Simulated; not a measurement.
Born–Oppenheimer molecular dynamics of F4HSi (6 atoms, charge 0, multiplicity 2). It starts at the highest image of a converged band. Of that band: A vibrational analysis at the climbing image gives one clearly imaginary mode, 41i cm⁻¹: a first-order saddle point.

Computed with UKS PBE0-D4/6-31G* in the program.

```
ensemble                      : NVE (velocity Verlet)
time step                     : 0.5 fs
steps asked                   : 200
starting velocities drawn for : 100 K
seed                          : 5750
```

First frame:

```xyz
6
Properties=species:S:1:pos:R:3
Si 0.088 -0.404 -0.116
F 0.390 -0.174 2.630
F 1.167 0.029 -1.210
F -0.457 0.980 0.524
F -1.167 -1.050 -0.863
H -0.019 0.619 2.346
```

(1) What does the run give?

(2) What happens to the structure?

(3) How do temperature and energy run in time?

Answers

(1) All steps were run.

```
steps done                                               : 200
time covered                                             : 100 fs
mean temperature over the second half                    : 49 K
spread of the potential energy over the second half      : 1.8 meV per atom
mean potential energy of the second half above the start : 4.5 meV per atom
```

The conserved energy stayed within 0.12 meV per atom of its start (net change 0.023 meV per atom), so the integration is sound. A run of 0.1 ps of so small a system gives no equilibrium averages.

(2) Between its relaxed ends the band would form F2–H6 and break Si1–F2. These pairs go: F2–H6 0.94 → 0.95 Å, Si1–F2 2.77 → 2.88 Å. In the last frame they stand as after the step (other bonds may differ from the relaxed reactants and products). It ends as F3Si + FH. Pairs count as bonded within 1.25 times the sum of covalent radii (0.12 Å more for H–H). Another seed would give other details.

(3) 
```json
{"time (fs)": "0", "T (K)": "100", "potential energy less start (eV)": "0.000", "conserved less start (meV/atom)": "0.00"}
{"time (fs)": "3", "T (K)": "79", "potential energy less start (eV)": "0.011", "conserved less start (meV/atom)": "0.05"}
{"time (fs)": "6", "T (K)": "53", "potential energy less start (eV)": "0.025", "conserved less start (meV/atom)": "0.10"}
{"time (fs)": "9", "T (K)": "71", "potential energy less start (eV)": "0.015", "conserved less start (meV/atom)": "0.02"}
{"time (fs)": "12", "T (K)": "69", "potential energy less start (eV)": "0.016", "conserved less start (meV/atom)": "0.01"}
{"time (fs)": "15", "T (K)": "37", "potential energy less start (eV)": "0.033", "conserved less start (meV/atom)": "0.10"}
{"time (fs)": "18", "T (K)": "40", "potential energy less start (eV)": "0.031", "conserved less start (meV/atom)": "0.07"}
{"time (fs)": "21", "T (K)": "57", "potential energy less start (eV)": "0.022", "conserved less start (meV/atom)": "0.01"}
{"time (fs)": "24", "T (K)": "34", "potential energy less start (eV)": "0.034", "conserved less start (meV/atom)": "0.06"}
{"time (fs)": "27", "T (K)": "15", "potential energy less start (eV)": "0.045", "conserved less start (meV/atom)": "0.11"}
{"time (fs)": "30", "T (K)": "38", "potential energy less start (eV)": "0.032", "conserved less start (meV/atom)": "0.05"}
{"time (fs)": "33", "T (K)": "53", "potential energy less start (eV)": "0.024", "conserved less start (meV/atom)": "0.02"}
{"time (fs)": "36", "T (K)": "33", "potential energy less start (eV)": "0.035", "conserved less start (meV/atom)": "0.09"}
{"time (fs)": "39", "T (K)": "34", "potential energy less start (eV)": "0.035", "conserved less start (meV/atom)": "0.08"}
{"time (fs)": "42", "T (K)": "60", "potential energy less start (eV)": "0.021", "conserved less start (meV/atom)": "0.00"}
{"time (fs)": "45", "T (K)": "45", "potential energy less start (eV)": "0.029", "conserved less start (meV/atom)": "0.04"}
{"time (fs)": "48", "T (K)": "30", "potential energy less start (eV)": "0.037", "conserved less start (meV/atom)": "0.10"}
{"time (fs)": "51", "T (K)": "65", "potential energy less start (eV)": "0.018", "conserved less start (meV/atom)": "0.02"}
{"time (fs)": "54", "T (K)": "78", "potential energy less start (eV)": "0.011", "conserved less start (meV/atom)": "0.01"}
{"time (fs)": "57", "T (K)": "53", "potential energy less start (eV)": "0.025", "conserved less start (meV/atom)": "0.10"}
{"time (fs)": "60", "T (K)": "64", "potential energy less start (eV)": "0.019", "conserved less start (meV/atom)": "0.07"}
{"time (fs)": "63", "T (K)": "85", "potential energy less start (eV)": "0.008", "conserved less start (meV/atom)": "0.00"}
{"time (fs)": "66", "T (K)": "64", "potential energy less start (eV)": "0.019", "conserved less start (meV/atom)": "0.07"}
{"time (fs)": "69", "T (K)": "50", "potential energy less start (eV)": "0.027", "conserved less start (meV/atom)": "0.11"}
{"time (fs)": "72", "T (K)": "66", "potential energy less start (eV)": "0.018", "conserved less start (meV/atom)": "0.04"}
{"time (fs)": "75", "T (K)": "60", "potential energy less start (eV)": "0.021", "conserved less start (meV/atom)": "0.02"}
{"time (fs)": "78", "T (K)": "23", "potential energy less start (eV)": "0.040", "conserved less start (meV/atom)": "0.10"}
{"time (fs)": "81", "T (K)": "21", "potential energy less start (eV)": "0.042", "conserved less start (meV/atom)": "0.08"}
{"time (fs)": "84", "T (K)": "46", "potential energy less start (eV)": "0.028", "conserved less start (meV/atom)": "0.00"}
{"time (fs)": "87", "T (K)": "36", "potential energy less start (eV)": "0.034", "conserved less start (meV/atom)": "0.04"}
{"time (fs)": "90", "T (K)": "15", "potential energy less start (eV)": "0.045", "conserved less start (meV/atom)": "0.10"}
{"time (fs)": "93", "T (K)": "38", "potential energy less start (eV)": "0.032", "conserved less start (meV/atom)": "0.03"}
{"time (fs)": "96", "T (K)": "50", "potential energy less start (eV)": "0.026", "conserved less start (meV/atom)": "0.00"}
{"time (fs)": "99", "T (K)": "27", "potential energy less start (eV)": "0.038", "conserved less start (meV/atom)": "0.09"}
```

Time of the run: 6.4 min on 2 threads of Arm Neoverse V2, with other jobs on the host, peak memory 0.2 GiB.
